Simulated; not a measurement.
Reactions of C$_{2}$H$_{9}$B$_{2}$N, SMILES `CB(C)BN`.

Gas-phase electronic energies from the program, PBE0-D4/def2-TZVP geometries. CCSD(T)/CBS is the MP2 limit (def2-TZVPP, def2-QZVPP) plus CCSD(T) − MP2 in def2-TZVPP, frozen cores. This one scheme is used for every species. Double bonds are as drawn, so ΔE can hold a change between cis and trans. DFT in def2-TZVPP. B3LYP here is the variant with VWN-RPA as its local correlation; programs differ in this. Elements past krypton have def2 core potentials. For Br, Sn outer-core shells are correlated without core-valence functions, which leaves a few kJ/mol of doubt a bond. Scalar relativity is left out up to krypton. Each species was taken in one conformer, which may not be the lowest.

```
                                                reaction  B2PLYP (kcal/mol)  MP2/CBS(def2) (kcal/mol)  CCSD/CBS(def2) (kcal/mol)  B3LYP-D4 (kcal/mol)  CCSD(T)/CBS(def2) (kcal/mol)
                        `CB(C)BN` + HBr → `NBBr` + `CBC`              -27.6                     -29.0                      -27.0                -26.0                         -26.9
                 `CB(C)BN` + `OC=S` → `CB(C)C=S` + `NBO`              -45.0                     -47.7                      -46.6                -44.0                         -46.2
                         `CB(C)BN` + NH₃ → `NBN` + `CBC`              -29.7                     -29.0                      -28.3                -28.7                         -27.7
           `CB(C)BN` + `C/C=C\F` → `CB(C)F` + `C/C=C\BN`              -65.5                     -67.9                      -65.3                -63.9                         -65.3
`CB(C)BN` + `[OH][SnH2][SH]` → `CBBN` + `C[O][SnH2][SH]`               25.8                      28.2                       26.3                 25.3                          26.6
                   `CB(C)BN` + CH₃NH₂ → `CB(C)N` + `CBN`              -60.6                     -61.9                      -59.7                -59.5                         -59.9
```

Largest T1 diagnostic: 0.018, for `OC=S`.

Wall times of runs on species here (2 to 14 atoms): PBE0-D4/def2-TZVPP single point (18 runs), 0.46 to 4.6 s each on 2 to 4 threads; CCSD(T)/def2-QZVPP single point (4 runs), 6.5 to 38 s each on 2 threads, plus one NVIDIA H100 GPU for one of the runs; PBE0-D4/def2-TZVP relaxation (18 runs), 2.4 s to 3.9 min each on 2 to 4 threads, plus one NVIDIA H100 GPU for one of the runs; PBE0-D4/def2-TZVP vibrational analysis (14 runs), 3.5 s to 3.4 min each on 2 to 4 threads. They ran on various AMD EPYC, Arm Neoverse and Intel Xeon processors (where recorded). Some hosts and some GPUs were shared, so the times are rough. The program was a development build.
